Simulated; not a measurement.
Reactions of H5NO2SiTe (`N[Si](O)(O)[TeH]`).

Program: an electronic-structure code. Geometries: PBE0-D4/def2-TZVP. ΔE: electronic, gas phase. CCSD(T)/CBS is the MP2 limit (def2-TZVPP, def2-QZVPP) plus CCSD(T) − MP2 in def2-TZVPP, frozen cores. This one scheme is used for every species. Functionals use def2-TZVPP. def2 core potentials past Kr. For Ge, Te outer-core shells are correlated without core-valence functions, which leaves a few kJ/mol of doubt a bond. Scalar relativity is left out up to krypton. Each species was taken in one conformer, which may not be the lowest.

| reaction | PBE0-D4 (kJ/mol) | CCSD(T)/CBS(def2) (kJ/mol) |
| --- | --- | --- |
| `N[Si](O)(O)[TeH]` + `FCS` → `SC[TeH]` + `N[Si](O)(O)F` | -127 | -149 |
| `N[Si](O)(O)[TeH]` + `[F][Al]1[CH2][O]1` → `[TeH][Al]1[CH2][O]1` + `N[Si](O)(O)F` | -51 | -51 |
| `N[Si](O)(O)[TeH]` + `CO[SiH3]` → `[SiH3][TeH]` + `CO[Si](N)(O)O` | -28 | -28 |
| `N[Si](O)(O)[TeH]` + `N[SiH2][GeH2][NH2]` → `[NH2][GeH2][Si](N)(O)O` + `N[SiH2][TeH]` | 3 | 2 |
| `N[Si](O)(O)[TeH]` + `OC(F)(F)F` → `FC(F)(F)[TeH]` + `N[Si](O)(O)O` | -1 | -18 |
| `N[Si](O)(O)[TeH]` + `CC[SiH3]` → `CC([SiH3])[TeH]` + `N[SiH](O)O` | 105 | 91 |

Largest T1 diagnostic: 0.015, for `[F][Al]1[CH2][O]1`.

Wall-clock times of runs on species here: PBE0-D4/def2-TZVP vibrational analysis (14 runs), 35 s to 3.4 min each. They ran on 2 to 4 threads of various AMD EPYC, Arm Neoverse and Intel Xeon processors (where recorded). Some shared hosts; development build.
